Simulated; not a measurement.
Results of a calculation; reference values are marked as such.
Ba4+, configuration [Kr] 4d10 5s2 5p(up 2.75, down 1.25) (fractional occupations, a model configuration).

Level of theory: scalar-relativistic Kohn-Sham, r2SCAN, spin-polarised, spherical densities, finite nucleus; meta-GGA in the generalised Kohn-Sham scheme; Fermi nuclear charge, rms radius 4.8378 fm (a radial shooting solver on a logarithmic mesh with Libxc functionals).

Energy parts (Ry):
total: -16265.2179
kinetic: 17170.7734
electron-nucleus: -39202.9981
Hartree: 6160.6978
exchange-correlation: -393.6909

Orbitals (lengths in bohr, moments of r in powers of bohr; r(90%) holds 90 % of the orbital's charge):
orbital  occ.  eigenvalue (Ry)  r(90%)
1s up       1        -2745.995  0.0461
1s down     1        -2745.984  0.0461
2s up       1        -437.8885   0.170
2s down     1        -437.8866   0.170
2p up       3        -392.7392   0.157
2p down     3        -392.7320   0.157
3s up       1        -95.28452   0.428
3s down     1        -95.27919   0.428
3p up       3        -80.72222   0.434
3p down     3        -80.71477   0.434
3d up       5        -59.59627   0.417
3d down     5        -59.58828   0.417
4s up       1        -21.24267   0.967
4s down     1        -21.22592   0.968
4p up       3        -16.51330    1.04
4p down     3        -16.49792    1.04
4d up       5         -9.62065    1.20
4d down     5         -9.59981    1.20
5s up       1         -5.28378    2.25
5s down     1         -5.14119    2.26
5p up    2.75         -4.05496    2.54
5p down  1.25         -3.91309    2.55

The highest occupied level is 5p down at -53.240 eV. The density falls to 0.001 e/bohr^3 at r = 3.38 bohr. The electron density at the nucleus is 3.342e+05 e/bohr^3 (large components only). Spin moment in Bohr magnetons: 1.5.

Timing: the calculation behind this needed 0.17 s of wall time on one thread (processor not recorded).
